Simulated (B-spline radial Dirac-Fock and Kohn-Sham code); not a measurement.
Auger decay of the M3 hole in Cm²⁺

System: curium as Cm²⁺ in the configuration [Rn] 5f8.

The run's input, task.json:

```json
{"items": [{
  "Z": 96,
  "q": 2,
  "cfg": [[1, 0, 2], [2, 0, 2], [2, 1, 6], [3, 0, 2], [3, 1, 6], [3, 2, 10], [4, 0, 2], [4, 1, 6], [4, 2, 10], [4, 3, 14], [5, 0, 2], [5, 1, 6], [5, 2, 10], [5, 3, 8], [6, 0, 2], [6, 1, 6]],
  "A": 247,
  "rrms": 5.8153,
  "do": ["binding", "quiet", "decay"],
  "holes": ["K", "L1", "L2", "L3", "M1", "M2", "M3", "M4", "M5", "N1", "N2", "N3", "N4", "N5", "N6", "N7"]
}]}
```

Command: `python xray_run.py task.json out`

Method: independent-particle radiative and Coulomb Auger rates from relativistic LDA hole-state orbitals, with Dirac-Fock energies. Computed with an atomic code on a B-spline grid. Kinetic energies are configuration averages from the vacuum level; the two-hole energies are estimated from single-hole states.

```tsv
transition	kinetic energy (eV)	width (meV)	share (%)
M3-M4N6	68.98	128	1.1
M3-M4N7	81.41	192	1.7
M3-M5N6	281.6	2820	25.0
M3-M5N7	298.1	3430	30.4
M3-M4O3	337.2	142	1.3
M3-M5O1	402.2	323	2.9
M3-M5O2	477.6	348	3.1
M3-M5O3	552.3	340	3.0
M3-M5O4	665.8	115	1.0
M3-M5O5	677.5	171	1.5
M3-M5P1	745.4	62.1	0.6
M3-M5O6	797.5	105	0.9
M3-M5O7	799.0	119	1.1
M3-N1N3	1891.9	86.7	0.8
M3-N2N3	2069.8	112	1.0
M3-N3N3	2366.2	137	1.2
M3-N3N4	2655.2	209	1.9
M3-N3N5	2712.2	268	2.4
M3-N2N7	2806.2	72.6	0.6
M3-N3N6	3090.0	208	1.8
M3-N3N7	3105.2	236	2.1
M3-N4N7	3392.6	67.1	0.6
M3-N6N7	3827.5	250	2.2
M3-N7N7	3842.7	99.6	0.9
```

Coster-Kronig rates are the weakest part of this model and often come out 1.5 to 2.5 times too large. The listed channels hold 89 % of the non-radiative rate. Summed by principal shells, of 11.3 eV in all: MMN 58.1 %, MNN 18.2 %, MMO 16.4 %, MNO 4.7 %, MMP 1.8 %, MNP 0.4 %.
